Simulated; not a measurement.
A set of 12 reactions (ligand exchange), with CCSD(T)/CBS values in kJ/mol:

```
                                                                    reaction      ΔE
              `[CH3][Al]([OH])[SiH3]` + CH₃SH → `C[S][Al]([OH])[SiH3]` + CH₄  -117.7
                             `[GeH3][SiH]1CN1` + `BN` → `BN[SiH]1CN1` + GeH₄   -36.0
                            `CO[Si](C)(O)F` + `BN` → `BN[Si](C)(O)F` + CH₃OH    57.5
                      `N#C[Si](Cl)(Cl)Cl` + HBr → `Cl[Si](Cl)(Cl)Br` + `C#N`   -63.6
    `C=C[SiH2][SiH](O)O` + `[OH][GeH3]` → `O[SiH](O)[O][GeH3]` + `C=C[SiH3]`  -151.7
                                     `C=CB(Cl)Cl` + H₂S → `SB(Cl)Cl` + `C=C`   -40.8
                        `C[SiH](F)[SiH2]O` + HCl → `C[SiH](Cl)[SiH2]O` + H–F    23.5
         `CO[SiH2]S[SiH2]Cl` + `C[SiH2]N` → `C[SiH2]N[SiH2]Cl` + `CO[SiH2]S`    -5.6
                           `C#[C][AlH][GeH3]` + H–F → `C#[C][AlH][F]` + GeH₄  -158.8
                               `[OH][SbH][Br]` + HBr → `[Br][SbH][Br]` + H₂O   -74.1
`O[SiH2]/C(O)=C\Cl` + `[NH2][GaH][OH]` → `[NH2][GaH][O][SiH2]O` + `O/C=C\Cl`  -144.2
                 `N[SiH2]S[SiH](N)O` + `BNC` → `BN(C)[SiH2]N` + `N[SiH](O)S`    39.8
```

Gas-phase electronic energies from the program, PBE0-D4/def2-TZVP geometries. CBS: MP2 limit from def2 TZ/QZ plus the TZ coupled-cluster correction, frozen cores. This one scheme is used for every species. Double bonds are as drawn, so ΔE can hold a change between cis and trans. Functionals use def2-TZVPP. B3LYP here is the variant with VWN-RPA as its local correlation; programs differ in this. Elements past krypton have def2 core potentials. For Br, Ga, Ge, Sb outer-core shells are correlated without core-valence functions, which leaves a few kJ/mol of doubt a bond. Scalar relativity is left out up to krypton. Each species was taken in one conformer, which may not be the lowest.

Task: Give the mean, mean absolute and largest difference (level minus CCSD(T)/CBS, kJ/mol) for: PBE-D4, r2SCAN-D4, B3LYP-D4, B2PLYP, PBE, r2SCAN, PBE0, HF/def2-TZVPP, MP2/def2-TZVPP, CCSD/def2-TZVPP, CCSD(T)/def2-TZVPP, SCS-MP2/def2-QZVPP, MP2/CBS(def2), CCSD/CBS(def2). (An estimate is asked.)

Result: The calculation gave: 
| level | mean | mean absolute | largest |
| --- | --- | --- | --- |
| PBE-D4 | 8.1 | 9.6 | 30.1 |
| r2SCAN-D4 | 2.3 | 3.7 | 7.3 |
| B3LYP-D4 | 1.6 | 2.8 | 5.4 |
| B2PLYP | 0.3 | 4.9 | -11.3 |
| PBE | 8.2 | 9.0 | 27.8 |
| r2SCAN | 2.3 | 3.7 | 6.7 |
| PBE0 | 4.5 | 5.3 | 16.3 |
| HF/def2-TZVPP | -7.9 | 14.4 | -30.1 |
| MP2/def2-TZVPP | -1.3 | 3.0 | -6.3 |
| CCSD/def2-TZVPP | -0.1 | 5.5 | 8.4 |
| CCSD(T)/def2-TZVPP | 1.2 | 3.4 | 9.1 |
| SCS-MP2/def2-QZVPP | -2.5 | 4.5 | -11.9 |
| MP2/CBS(def2) | -2.5 | 3.9 | -6.8 |
| CCSD/CBS(def2) | -1.3 | 2.4 | -4.4 |

The largest T1 diagnostic in the set is 0.014, for `C#N` (customary mark 0.02).

CCSD(T)/CBS is a level of theory with its own doubt, and the functionals carry their triple-zeta basis error, so these figures describe this set and don't rank the functionals.

Wall times of runs on species here (2 to 14 atoms): PBE-D4/def2-TZVPP single point (44 runs), 0.2 to 39 s each on 2 to 4 threads, plus one NVIDIA H100 GPU for 5 of the runs; B3LYP-D4/def2-TZVPP single point (44 runs), 0.25 to 57 s each on 2 to 4 threads, plus one NVIDIA H100 GPU for 5 of the runs; r2SCAN-D4/def2-TZVPP single point (44 runs), 0.45 to 29 s each on 2 to 4 threads, plus one NVIDIA H100 GPU for 5 of the runs; MP2/def2-QZVPP single point (30 runs), 3.4 to 74 s each on 2 to 4 threads, plus one NVIDIA H100 GPU for 6 of the runs; PBE0-D4/def2-TZVP relaxation (44 runs), 0.6 s to 3 min each on 2 to 4 threads, plus one NVIDIA H100 GPU for 7 of the runs; PBE0-D4/def2-TZVP vibrational analysis (31 runs), 0.8 s to 11 min each on 2 to 4 threads, plus one NVIDIA H100 GPU for one of the runs. They ran on various AMD EPYC, Arm Neoverse and Intel Xeon processors (where recorded). Some hosts and some GPUs were shared, and the program was a development build.
